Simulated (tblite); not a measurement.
C3H7F3Si2.
Structure used (GFN2-xTB), in Å, numbered top down from 1:
```
atom  x, y, z in Å
F1     2.6094    0.1736   -1.5617
C2     2.0515    0.1205   -0.3336
F3     3.0000   -0.3891    0.4804
F4     1.8813    1.4032    0.0527
Si5    0.3914   -0.8936   -0.2985
C6    -0.9355    0.1403   -1.1996
Si7   -1.6986    0.7121    0.4813
C8    -0.4854   -0.5139    1.3536
H9     0.7787   -2.2403   -0.7133
H10   -0.5656    0.9332   -1.8435
H11   -1.6140   -0.4571   -1.8012
H12   -3.1120    0.3650    0.6394
H13   -1.4612    2.1175    0.7985
H14    0.1367   -0.0867    2.1349
H15   -0.9812   -1.3767    1.7885
```

Computed values, GFN2-xTB/tblite, gas phase, harmonic and unscaled. Errors from tens to a few hundred cm⁻¹ against measured bands are possible. Modes of hydrogen on silicon can be 10 to 20 % off. One conformer, not necessarily the lowest.

**Question.** How many normal modes are there?

**Answer.** 15 atoms, non-linear: 3N − 6 = 39.

**Question.** What is the point group of the computed structure, and how do the modes divide by symmetry?

**Answer.** Cs. The vibrations span 23 a′ + 16 a″.

**Question.** How many distinct wavenumbers does the calculation give?

**Answer.** 39: Cs has no degenerate species.

**Question.** How many fundamentals are allowed in the infrared by symmetry?

**Answer.** 39 of 39: in Cs every mode is allowed. All fundamentals are allowed in the Raman spectrum.

The GFN2-xTB harmonic vibrations run behind this (15 atoms in its input) took 0.45 s of wall time on one thread of AMD EPYC 9R45, with a peak memory of 0.18 GiB. The host was shared with other jobs.
